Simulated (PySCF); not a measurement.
**Deuteron quadrupole couplings in `O=CN[Si@@H]1C=CC[SiH2]1`**

Compound: C₄H₉NOSi₂.
Cartesian coordinates in Å at the GFN2-xTB level; atoms count from 1:
```
atom  x, y, z in Å
O1     2.906    0.861    0.860
C2     2.794    1.079   -0.328
N3     1.822    0.509   -1.036
Si4    0.811   -0.553   -0.036
C5    -0.637   -1.034   -1.145
C6    -1.863   -0.812   -0.685
C7    -2.160   -0.201    0.651
Si8   -0.566    0.467    1.502
H9     3.476    1.750   -0.877
H10    1.722    0.708   -2.017
H11    1.672   -1.704    0.255
H12   -0.518   -1.501   -2.113
H13   -2.736   -1.081   -1.273
H14   -2.923    0.569    0.524
H15   -2.628   -0.968    1.273
H16   -0.544   -0.012    2.887
H17   -0.636    1.935    1.548
```

Level: PBE0/pcSseg-1 (PySCF, non-relativistic); Q(2H) = 0.00286 b; rigid geometry, the same for H and D, with no vibrational averaging.

Task: Rank these positions by the coupling χzz of a deuteron there, largest first.
A. H13 (vinylic hydrogen)
B. H9 (formyl hydrogen)
C. H11 (Si–H hydrogen)
D. H15 (methylene hydrogen)
E. H10 (amide N–H hydrogen)
F. H12 (vinylic hydrogen)

Result: E (283 kHz), F (225 kHz), A (213 kHz), D (208 kHz), B (187 kHz), C (108 kHz).

Task: What are Vzz, η and χzz (234.96 MHz × Q × Vzz) at all hydrogens?

Result: 
```csv
atom,bonded to,bond length (Å),Vzz (au),η,χzz (kHz)
H9,C2,1.103,0.2788,0.04,187
H10,N3,1.006,0.4214,0.14,283
H11,Si4,1.466,0.1613,0.04,108
H12,C5,1.081,0.3348,0.03,225
H13,C6,1.086,0.3167,0.04,213
H14,C7,1.092,0.3116,0.03,209
H15,C7,1.093,0.3100,0.02,208
H16,Si8,1.466,0.1630,0.02,110
H17,Si8,1.471,0.1601,0.01,108
```

Task: Average by the element that carries the hydrogen.

Result: on C: 209 kHz over 5 positions, mean bond length 1.091 Å; on N: 283 kHz over 1 position, mean bond length 1.006 Å; on Si: 109 kHz over 3 positions, mean bond length 1.468 Å.

Task: How does χzz go with the bond length over the 5 C–H bonds?

Result: A straight-line fit has a slope of -16.2 kHz for each 0.01 Å, with a correlation coefficient of -0.98, over lengths from 1.081 to 1.103 Å. The longer bonds have the smaller couplings here.

The structure is a single GFN2-xTB conformer in the gas phase; no vibrational or solvent corrections. GFN2-xTB bond lengths can be off by several hundredths of an ångström, more for odd bonds, and the gradients follow them. With a basis this small, the couplings can be 20 % off.

Cost: the PBE0/pcSseg-1 NMR shielding run behind this (17 atoms in its input) needed 36 s of wall time on one thread of Arm Neoverse V1, with a peak memory of 0.86 GiB. The host was shared with other jobs.
